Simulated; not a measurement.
Results of a calculation; reference values are marked as such.
All-electron atom: Lr19+ in [Hg] 5f4. Code: a radial shooting solver on a logarithmic mesh with Libxc functionals. Model: non-relativistic Kohn-Sham, LDA (Slater exchange, Perdew-Wang correlation), spin-unpolarised, spherical densities, point nucleus; relativity is left out, which matters for an element this heavy.

Radial electron density D(r) = 4 pi r^2 rho(r):

r (bohr)  D(r) (e/bohr)
0.001373          14.12
0.001845          23.15
0.002481          36.73
0.003336          55.72
0.004485          79.65
0.006029          105.3
0.008106          126.1
0.0109            134.4
0.01465           129.6
0.0197            126.1
0.02628           143.8
0.03533           180.3
0.0475            195.5
0.06386           176.0
0.08585           177.7
0.1154            194.5
0.1552            155.2
0.2086            139.2
0.2805            145.8
0.3771            80.14
0.5071            52.35
0.6817            46.50
0.9093            19.78
1.222             5.113
1.644            0.7255
2.21            0.02398

D(r) has 5 maxima, at r = 0.0111, 0.0453, 0.112, 0.255, 0.567 bohr, and minima at 0.0185, 0.0732, 0.191, 0.495 bohr, inside which lie 1.89, 11.38, 31.34, 62.48 electrons.

The calculation behind this took 0.13 s of wall time on one thread (processor not recorded).
